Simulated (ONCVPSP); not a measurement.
**Pseudopotential generation for Fr: ONCV, PBE, scalar-relativistic.**

ONCVPSP 4.0.1 input, shortened (lines: element, Z, core and valence counts, functional; n l f; lmax; l rc ep ncon nbas qcut; lloc lpopt rc5 dvloc0; l nproj debl; icmod fcfact rcfact), PBE, scalar-relativistic:

```
  Fr 87.00   13    3        4      upf
    1    0    2.00
    2    0    2.00
    2    1    6.00
    3    0    2.00
    3    1    6.00
    3    2   10.00
    4    0    2.00
    4    1    6.00
    4    2   10.00
    4    3   14.00
    5    0    2.00
    5    1    6.00
    5    2   10.00
    6    0    2.00
    6    1    6.00
    7    0    1.00
    3
    0    2.74    0.00    4    7    4.60
    1    3.22    0.00    4    7    3.80
    2    2.64    0.07    4    7    3.30
    3    3.36    0.19    3    6    3.30
    4    5    1.88    6.00
    0    3    0.80
    1    1    0.60
    2    2    2.60
    3    2    3.30
    0    0.00    0.00
```

All-electron outer shells of the reference configuration (PBE, scalar-relativistic, ld1.x):

```csv
shell,level (eV),outermost node (bohr),outermost maximum (bohr)
6s,-28.45,0.88,1.58
6p,-12.21,1.01,1.93
7s,-2.17,2.12,4.58
```

Problem. Does the generator finish with these settings?

Solution. Yes, a potential is produced and its reference levels are reproduced.

Problem. Estimate the cutoffs (Ha) at which the residual kinetic energy of the hardest occupied pseudo-wave falls to 1 and 0.1 mHa per electron.

Solution. 6.9 Ha and 8.4 Ha. The cutoffs count occupied waves only; projector 2 of the f channel, the hardest unoccupied one, needs 26 Ha at the loose tolerance.

Problem. What does a ghost test show?

Solution. Ghosts flagged at negative energy: p at -690.2 eV; GHOST(+) flagged for s at 195.0 eV. A true bound ghost makes a file unfit for plane-wave use.

Problem. Tests: 6s2 6p6 7s0; 6s2 6p6 7s0.5; 6s2 6p6 7s0 7p1; 6s2 6p5 7s1. Which has the largest error in its energy relative to the reference configuration, and how large is it?

Solution. 6s2 6p5 7s1, with -27 meV (all-electron minus pseudo) on +16.28 eV.

Time and hardware: the ONCVPSP run behind this took 4.5 s (wall time) on one thread (processor not recorded).
